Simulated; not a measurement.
Harmonic frequencies (cm⁻¹) at PBE0-D4/def2-TZVP from the program: 96, 104, 158, 196, 231, 266, 272, 290, 349, 400, 559, 599, 669, 686, 724, 819, 874, 903, 936, 999, 1208, 1242, 1465, 1579, 2189, 3016, 3066, 3624, 3723, 3977.

Each molecule was computed in one conformer, which needn't be the lowest.

Q: Which molecule is it?
A. `N[SiH]1C[O][Al]1[OH]`
B. `C1NP[SiH2]1`
C. `CCNCF`
D. `[SiH3]/C=C1C=N\1`

A: A.

Wall-clock times of runs on species here: PBE0-D4/def2-TZVP vibrational analysis (4 runs), 2.1 to 5 min each. They ran on 2 to 4 threads of Arm Neoverse V1 or Arm Neoverse V2 (where recorded). Some shared hosts; development build.
